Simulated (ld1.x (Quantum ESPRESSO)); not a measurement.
## Logarithmic derivatives: polonium (Po), ultrasoft

```
Element                 : Po (Z = 84)
Generator               : ld1.x (Quantum ESPRESSO) 7.5
Type                    : ultrasoft
Functional              : PBE
Relativity              : fully relativistic
Frozen core             : [Xe] 4f14 5d10
Valence charge          : 6
Reference configuration : 6s2 6p4
Partial waves           : 6s (bound): rcut 1.40, rcutus 1.85 bohr; 6s channel at 0.5 Ry: rcut 1.40, rcutus 1.85 bohr; 6p (bound): rcut 1.55, rcutus 2.00 bohr; 6p channel at 0.15 Ry: rcut 1.55, rcutus 2.00 bohr; 6d channel at 0.15 Ry: rcut 1.70, rcutus 1.90 bohr
Local potential         : all-electron potential smoothed inside 1.45 bohr (lloc = -1)
Core correction         : Bessel-smoothed model core inside 1.75 bohr
Augmentation charge     : built from norm-conserving waves at rcut, not smoothed further
```

Open shells are filled in proportion to 2j + 1 (rel_dist='average').

The phase is arctan(r·u′/u) with u = r·R(r), unwrapped; energies in Ry, scanned from -3 to 5 Ry. A pole is an energy at which the radial function vanishes at the test radius. The pseudo phase is shifted by a multiple of π to meet the all-electron one at the reference energy, and phase errors are pseudo minus all-electron; the curves can meet again beyond the range given. Levels narrower than the energy grid can be missing from the lists of poles.

| channel | radius (bohr) | reference energy (Ry) | poles, all-electron | poles, pseudo | unbroken range about the reference energy with phases within 0.05 rad | phase error 1 Ry above the reference energy (rad) |
| --- | --- | --- | --- | --- | --- | --- |
| s | 2.20 | -1.24 | 1.20 | 1.20 | the whole range | +0.000 |
| p1/2 | 2.20 | -0.54 | 2.83 | 2.83 | the whole range | +0.000 |
| p3/2 | 2.20 | -0.37 | 4.00 | 3.88 | the whole range | -0.001 |
| d3/2 | 2.20 | 0.15 | -2.32 | none | -1.2 to 0.3 | +0.213 |
| d5/2 | 2.20 | 0.15 | -2.02 | none | -0.6 to 1.0 | +0.077 |

Note: ghost states, extra bound levels that the all-electron valence spectrum of the same l lacks: s at -147.5 eV, p3/2 at -42.4 eV, p1/2 at -5.4 eV (d3/2, d5/2 not tested). A true bound ghost makes a file unfit for plane-wave use. Its overlap operator is not positive definite in a basis up to 400 Ry (lowest eigenvalue d3/2 -2605.45, d5/2 -131.46), so the file is unfit for use: the generalised eigenproblem breaks down once the basis is large enough, and its test numbers describe a broken file.

Phases in the s channel:

| E (Ry) | all-electron | pseudo |
| --- | --- | --- |
| -3.00 | 1.076 | 1.076 |
| -2.76 | 1.006 | 1.006 |
| -2.52 | 0.907 | 0.907 |
| -2.28 | 0.759 | 0.759 |
| -2.04 | 0.530 | 0.530 |
| -1.80 | 0.177 | 0.177 |
| -1.56 | -0.274 | -0.274 |
| -1.32 | -0.680 | -0.680 |
| -1.08 | -0.960 | -0.960 |
| -0.84 | -1.138 | -1.138 |
| -0.60 | -1.256 | -1.256 |
| -0.36 | -1.338 | -1.338 |
| -0.12 | -1.399 | -1.399 |
| 0.12 | -1.445 | -1.445 |
| 0.36 | -1.482 | -1.482 |
| 0.60 | -1.512 | -1.512 |
| 0.84 | -1.538 | -1.538 |
| 1.08 | -1.560 | -1.561 |
| 1.32 | -1.580 | -1.581 |
| 1.56 | -1.598 | -1.599 |
| 1.80 | -1.615 | -1.615 |
| 2.04 | -1.631 | -1.631 |
| 2.28 | -1.645 | -1.647 |
| 2.52 | -1.660 | -1.662 |
| 2.76 | -1.675 | -1.677 |
| 3.00 | -1.689 | -1.693 |
| 3.24 | -1.704 | -1.709 |
| 3.48 | -1.720 | -1.726 |
| 3.72 | -1.737 | -1.745 |
| 3.96 | -1.755 | -1.766 |
| 4.20 | -1.775 | -1.789 |
| 4.44 | -1.796 | -1.817 |
| 4.68 | -1.821 | -1.850 |
| 4.92 | -1.850 | -1.891 |

The phases are scanned on a grid, which can step over a narrow ghost, so a range of agreement may be shorter than given.

The calculation behind this took 2.5 s on one thread (processor not recorded).
